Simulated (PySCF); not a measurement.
Relaxation of singlet AtF₃

Level of theory: PBE0/[At def2-TZVP with ECP60, F def2-TZVP], scalar-relativistic core potentials, density fitting, no spin–orbit coupling, PySCF. A (50,194) grid was used.

A hand-made trigonal pyramidal start, of C3v symmetry, held to at least that symmetry:

Coordinates in bohr (charge 0 multiplicity 1):
```
At    0.0000    0.0000   -0.3996
F     3.5206    0.0000    1.4723
F    -1.7603    3.0489    1.4723
F    -1.7603   -3.0489    1.4723
```

(1) What does it relax to?

(2) How much energy is released, and in how many steps?

## Answers

(1) It ends at D3h with At–F 2.028 Å (×3); F–At–F 120.0° (×3) (after a last refinement on a finer grid). A frequency run shows a minimum. Other isomers or separated fragments may lie lower.

(2) 339.2 kJ/mol in 6 steps.

Spin–orbit coupling, left out here, can matter for elements this heavy.

The relaxation took of the order of 60 core-seconds on a shared host.
